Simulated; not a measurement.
Input:

Input:
```yaml
crystal:
  periodic: [false, false, false]
  atoms:
    - {symbol: Cs, position_ang: [-0.00000000, -0.00000000, -1.65715595]}
    - {symbol: I, position_ang: [0.00000000, 0.00000000, 1.71969014]}
basis:
  gaussian:
    orbitals: def2-TZVPD
hamiltonian:
  xc: {name: r2SCAN}
total_charge: -1
magnetization: {spin_polarized: true, initial_magnetization: 1}
```

Problem. Which total energy does the run end on?

Solution. -318.09860 Eh (r2SCAN/def2-TZVPD). The basis has 91 functions.

This state (charge -1, doublet) is run at the relaxed geometry of the species with charge 0 and multiplicity 1.
